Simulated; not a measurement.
# Nudged elastic band run: C3H7BFN

Input:

```yaml
crystal:
  periodic: [false, false, false]
  atoms:
    - { symbol: C, position_ang: [-0.692164, -2.074798, 0.369043] }
    - { symbol: C, position_ang: [-0.892199, -0.764753, 0.182216] }
    - { symbol: B, position_ang: [0.21443, 0.305852, -0.063881] }
    - { symbol: "N", position_ang: [1.555428, -0.041033, -0.12082] }
    - { symbol: C, position_ang: [-0.192235, 1.84848, -0.258611] }
    - { symbol: F, position_ang: [-1.580571, 2.080376, -0.171206] }
    - { symbol: H, position_ang: [0.307789, -2.523545, 0.365206] }
    - { symbol: H, position_ang: [-1.511587, -2.781987, 0.540819] }
    - { symbol: H, position_ang: [-1.929085, -0.402729, 0.206499] }
    - { symbol: H, position_ang: [2.322684, 0.636031, -0.281595] }
    - { symbol: H, position_ang: [1.904221, -1.009586, -0.006959] }
    - { symbol: H, position_ang: [0.333748, 2.477302, 0.499575] }
    - { symbol: H, position_ang: [0.180142, 2.21559, -1.245487] }
basis:
  gaussian: { orbitals: STO-3G }
hamiltonian:
  xc: pbe0
neb:
  order_check: false
  images: 7
  f_tol: 0.05
  max_iterations: 60
  final_atoms:
    - { symbol: C, position_ang: [-0.69431287, -2.07863974, 0.33599883] }
    - { symbol: C, position_ang: [-0.89034939, -0.76202026, 0.19688648] }
    - { symbol: B, position_ang: [0.216474, 0.30942891, -0.04494543] }
    - { symbol: "N", position_ang: [1.55928836, -0.03364453, -0.07239295] }
    - { symbol: C, position_ang: [-0.19381626, 1.84533938, -0.27711027] }
    - { symbol: F, position_ang: [-1.56921062, 2.09499883, -0.09018004] }
    - { symbol: H, position_ang: [0.30182526, -2.53378079, 0.28987715] }
    - { symbol: H, position_ang: [-1.51474716, -2.78616668, 0.50130536] }
    - { symbol: H, position_ang: [-1.92480856, -0.39652197, 0.25256171] }
    - { symbol: H, position_ang: [1.90816538, -0.99961126, 0.06183414] }
    - { symbol: H, position_ang: [2.32798893, 0.64248974, -0.22929207] }
    - { symbol: H, position_ang: [0.39623688, 2.5079222, 0.400233] }
    - { symbol: H, position_ang: [0.09786705, 2.15540616, -1.30997691] }
  initial_path:
    images:
      - { positions_ang: [[-0.692164, -2.074798, 0.369043], [-0.892199, -0.764753, 0.182216], [0.21443, 0.305852, -0.063881], [1.555428, -0.041033, -0.12082], [-0.192235, 1.84848, -0.258611], [-1.580571, 2.080376, -0.171206], [0.307789, -2.523545, 0.365206], [-1.511587, -2.781987, 0.540819], [-1.929085, -0.402729, 0.206499], [2.322684, 0.636031, -0.281595], [1.904221, -1.009586, -0.006959], [0.333748, 2.477302, 0.499575], [0.180142, 2.21559, -1.245487]] }
      - { positions_ang: [[-0.6800383, -2.08870991, 0.31880858], [-0.90469392, -0.76995844, 0.13128166], [0.20217156, 0.30755592, -0.05893534], [1.60132446, -0.04554354, -0.05367369], [-0.19154613, 1.84315425, -0.26154682], [-1.44073703, 2.1278345, 0.06331041], [0.31690853, -2.50717312, 0.35101266], [-1.50160435, -2.78105819, 0.4424219], [-1.93635658, -0.41219113, 0.12412097], [2.26381247, 0.40362152, -0.40467925], [1.91031493, -0.74284261, 0.29274577], [0.43659404, 2.47514026, 0.31386512], [-0.05554868, 2.15537049, -1.24393298]] }
      - { positions_ang: [[-0.66791259, -2.10262182, 0.26857417], [-0.91718884, -0.77516388, 0.08034732], [0.18991313, 0.30925984, -0.05398967], [1.64722092, -0.05005409, 0.01347262], [-0.19085727, 1.83782851, -0.26448264], [-1.30090306, 2.175293, 0.29782682], [0.32602806, -2.49080124, 0.33681933], [-1.4916217, -2.78012938, 0.34402479], [-1.94362816, -0.42165327, 0.04174294], [2.20494095, 0.17121204, -0.5277635], [1.91640886, -0.47609922, 0.59245054], [0.53944008, 2.47297852, 0.12815525], [-0.29123937, 2.09515098, -1.24237897]] }
      - { positions_ang: [[-0.65578689, -2.11653373, 0.21833975], [-0.92968377, -0.78036932, 0.02941298], [0.17765469, 0.31096375, -0.04904401], [1.69311738, -0.05456463, 0.08061894], [-0.1901684, 1.83250276, -0.26741846], [-1.16106909, 2.2227515, 0.53234323], [0.33514759, -2.47442936, 0.32262599], [-1.48163905, -2.77920057, 0.24562769], [-1.95089974, -0.4311154, -0.04063508], [2.14606942, -0.06119744, -0.65084775], [1.92250279, -0.20935582, 0.89215531], [0.64228612, 2.47081677, -0.05755463], [-0.52693005, 2.03493148, -1.24082495]] }
      - { positions_ang: [[-0.64366119, -2.13044564, 0.16810533], [-0.94217869, -0.78557476, -0.02152136], [0.16539626, 0.31266767, -0.04409835], [1.73901384, -0.05907518, 0.14776525], [-0.18947954, 1.82717702, -0.27035429], [-1.02123513, 2.27021001, 0.76685964], [0.34426712, -2.45805748, 0.30843266], [-1.47165639, -2.77827176, 0.14723058], [-1.95817132, -0.44057753, -0.12301311], [2.0871979, -0.29360692, -0.77393201], [1.92859672, 0.05738757, 1.19186008], [0.74513215, 2.46865503, -0.2432645], [-0.76262074, 1.97471197, -1.23927093]] }
      - { positions_ang: [[-0.65632411, -2.11749416, 0.21007871], [-0.92922137, -0.77968613, 0.0330806], [0.17816569, 0.31185798, -0.04431012], [1.69408247, -0.05271752, 0.0927257], [-0.19056372, 1.83171761, -0.27204328], [-1.158229, 2.22640721, 0.55259972], [0.33365665, -2.4769883, 0.30379378], [-1.48242909, -2.78024549, 0.23574928], [-1.94983063, -0.42956364, -0.0291194], [2.04243977, -0.470108, -0.56499047], [2.02844477, 0.20366311, 0.83657204], [0.65790834, 2.47847182, -0.08239013], [-0.54749879, 2.01988552, -1.25694743]] }
      - { positions_ang: [[-0.66898703, -2.10454269, 0.25205208], [-0.91626404, -0.77379751, 0.08768256], [0.19093513, 0.31104829, -0.04452189], [1.6491511, -0.04635985, 0.03768615], [-0.1916479, 1.8362582, -0.27373228], [-1.29522287, 2.18260442, 0.3383398], [0.32304619, -2.49591913, 0.2991549], [-1.49320178, -2.78221922, 0.32426797], [-1.94148994, -0.41854975, 0.0647743], [1.99768164, -0.64660909, -0.35604893], [2.12829283, 0.34993865, 0.48128401], [0.57068452, 2.48828861, 0.07848425], [-0.33237684, 2.06505906, -1.27462392]] }
      - { positions_ang: [[-0.68164995, -2.09159121, 0.29402546], [-0.90330672, -0.76790889, 0.14228452], [0.20370457, 0.3102386, -0.04473366], [1.60421973, -0.04000219, -0.0173534], [-0.19273208, 1.84079879, -0.27542128], [-1.43221675, 2.13880162, 0.12407988], [0.31243573, -2.51484996, 0.29451602], [-1.50397447, -2.78419295, 0.41278666], [-1.93314925, -0.40753586, 0.15866801], [1.95292351, -0.82311017, -0.1471074], [2.22814088, 0.4962142, 0.12599597], [0.4834607, 2.49810541, 0.23935862], [-0.1172549, 2.11023261, -1.29230041]] }
      - { positions_ang: [[-0.69431287, -2.07863974, 0.33599883], [-0.89034939, -0.76202026, 0.19688648], [0.216474, 0.30942891, -0.04494543], [1.55928836, -0.03364453, -0.07239295], [-0.19381626, 1.84533938, -0.27711027], [-1.56921062, 2.09499883, -0.09018004], [0.30182526, -2.53378079, 0.28987715], [-1.51474716, -2.78616668, 0.50130536], [-1.92480856, -0.39652197, 0.25256171], [1.90816538, -0.99961126, 0.06183414], [2.32798893, 0.64248974, -0.22929207], [0.39623688, 2.5079222, 0.400233], [0.09786705, 2.15540616, -1.30997691]] }
```

Command:

```bash
$ dft run input.yaml --threads 1 --pin off --max-ram 2048MiB --backend cpu --events-out ev --progress --plain --runs-dir out
```

Output, in part (warnings, iteration lines, the closing report on the highest movable image, with atoms numbered from 0):

```
NEB end point (image 0): max|allowed force component| = 1.142e-2 eV/Å (the criterion of neb.relax_end_points is 1.000e-2)
NEB end point (image 8): max|allowed force component| = 1.328e-2 eV/Å (the criterion of neb.relax_end_points is 1.000e-2)
NEB iter   1: max|band force component| = 3.298e1 eV/Å  barrier→ = 7.2520 eV  barrier← = 7.2517 eV  Δτ_max = 0.1985 Å  (209 SCF iters)
NEB iter   2: max|band force component| = 4.330e0 eV/Å  barrier→ = 2.2078 eV  barrier← = 2.2075 eV  Δτ_max = 0.2000 Å  (222 SCF iters)
NEB iter   3: max|band force component| = 2.006e0 eV/Å  barrier→ = 2.0649 eV  barrier← = 2.0647 eV  Δτ_max = 0.1993 Å  (200 SCF iters)
NEB iter   4: max|band force component| = 2.881e0 eV/Å  barrier→ = 1.8090 eV  barrier← = 1.8088 eV  Δτ_max = 0.0996 Å  (190 SCF iters)
NEB iter   5: max|band force component| = 1.061e0 eV/Å  barrier→ = 1.7091 eV  barrier← = 1.7089 eV  Δτ_max = 0.1955 Å  (185 SCF iters)
NEB iter   6: max|band force component| = 6.909e-1 eV/Å  barrier→ = 1.5650 eV  barrier← = 1.5647 eV  Δτ_max = 0.1462 Å  (183 SCF iters)
NEB iter   7: max|band force component| = 3.355e-1 eV/Å  barrier→ = 1.5355 eV  barrier← = 1.5353 eV  CI = image 4  Δτ_max = 0.1455 Å  (184 SCF iters)
NEB iter   8: max|band force component| = 4.578e-1 eV/Å  barrier→ = 1.5270 eV  barrier← = 1.5267 eV  CI = image 4  Δτ_max = 0.0727 Å  (186 SCF iters)
NEB iter   9: max|band force component| = 3.007e-1 eV/Å  barrier→ = 1.5188 eV  barrier← = 1.5185 eV  CI = image 4  Δτ_max = 0.0727 Å  (182 SCF iters)
NEB iter  10: max|band force component| = 2.770e-1 eV/Å  barrier→ = 1.5113 eV  barrier← = 1.5110 eV  CI = image 4  Δτ_max = 0.0727 Å  (182 SCF iters)
NEB iter  11: max|band force component| = 4.170e-1 eV/Å  barrier→ = 1.5047 eV  barrier← = 1.5045 eV  CI = image 4  Δτ_max = 0.0363 Å  (180 SCF iters)
NEB iter  12: max|band force component| = 2.394e-1 eV/Å  barrier→ = 1.5020 eV  barrier← = 1.5017 eV  CI = image 4  Δτ_max = 0.0364 Å  (180 SCF iters)
NEB iter  13: max|band force component| = 1.231e-1 eV/Å  barrier→ = 1.4995 eV  barrier← = 1.4992 eV  CI = image 4  Δτ_max = 0.0364 Å  (182 SCF iters)
NEB iter  14: max|band force component| = 6.612e-2 eV/Å  barrier→ = 1.4974 eV  barrier← = 1.4972 eV  CI = image 4  Δτ_max = 0.0728 Å  (182 SCF iters)
NEB iter  15: max|band force component| = 7.400e-2 eV/Å  barrier→ = 1.4948 eV  barrier← = 1.4945 eV  CI = image 4  Δτ_max = 0.0364 Å  (175 SCF iters)
NEB iter  16: max|band force component| = 7.820e-2 eV/Å  barrier→ = 1.4937 eV  barrier← = 1.4935 eV  CI = image 4  Δτ_max = 0.0364 Å  (182 SCF iters)
NEB iter  17: max|band force component| = 7.708e-2 eV/Å  barrier→ = 1.4931 eV  barrier← = 1.4929 eV  CI = image 4  Δτ_max = 0.0364 Å  (181 SCF iters)
NEB iter  18: max|band force component| = 7.877e-2 eV/Å  barrier→ = 1.4928 eV  barrier← = 1.4925 eV  CI = image 4  Δτ_max = 0.0364 Å  (182 SCF iters)
NEB iter  19: max|band force component| = 3.988e-2 eV/Å  barrier→ = 1.4927 eV  barrier← = 1.4924 eV  CI = image 4  Δτ_max = 0.0000 Å  (352 SCF iters)
Total energy: -7992.73332881 eV, -293.7275321646 hartree
Atom 0 at    -0.732896    -2.096157     0.265126 Å, force     0.000955     0.006064     0.007216 eV/Å
Atom 1 at    -0.989609    -0.780847     0.155859 Å, force     0.002771     0.001174    -0.000483 eV/Å
Atom 2 at     0.173614     0.213582    -0.029708 Å, force    -0.006817     0.004737    -0.001051 eV/Å
Atom 3 at     1.577499    -0.323678    -0.078002 Å, force    -0.002719    -0.018850     0.002971 eV/Å
Atom 4 at    -0.134852     1.784221    -0.171332 Å, force     0.001195    -0.005025    -0.002296 eV/Å
Atom 5 at    -1.495752     2.134477    -0.070987 Å, force     0.000404     0.001279    -0.001532 eV/Å
Atom 6 at     0.307713    -2.445749     0.222885 Å, force     0.000106    -0.002779    -0.002405 eV/Å
Atom 7 at    -1.509857    -2.861400     0.397891 Å, force    -0.000311    -0.000755    -0.001694 eV/Å
Atom 8 at    -2.027686    -0.428252     0.198753 Å, force    -0.000899    -0.001310    -0.001248 eV/Å
Atom 9 at     2.005031     0.058172    -0.965471 Å, force     0.002465     0.006665    -0.008529 eV/Å
Atom 10 at     2.122422     0.223357     0.643177 Å, force     0.003759     0.008277     0.004101 eV/Å
Atom 11 at     0.453270     2.344973     0.596259 Å, force    -0.000958    -0.000889     0.002296 eV/Å
Atom 12 at     0.271706     2.142499    -1.149651 Å, force     0.000048     0.001411     0.002654 eV/Å
Dipole moment:     0.219119     0.083409    -0.031896 e Å
```

It converged. A vibrational analysis at the climbing image gives one clearly imaginary mode, 615i cm⁻¹: a first-order saddle point. Limits of this set-up: minimal basis.

Final band (atoms are numbered from 1 in the order of the input):

```
image  path coordinate (Å)  energy (kcal/mol)  height of N4 over the plane of its neighbours (Å)
    0                 0.00                0.0                                               0.00
    1                 0.54                2.3                                               0.04
    2                 1.08               13.7                                               0.20
    3                 1.62               28.2                                               0.39
    4                 2.16               34.4                                               0.49
    5                 2.71               27.8                                               0.38
    6                 3.27               12.8                                               0.19
    7                 3.82                1.8                                               0.03
    8                 4.37                0.0                                               0.00
```

Run time: 5.2 min on 1 thread of Arm Neoverse V2, on a shared host, peak memory 0.1 GiB.
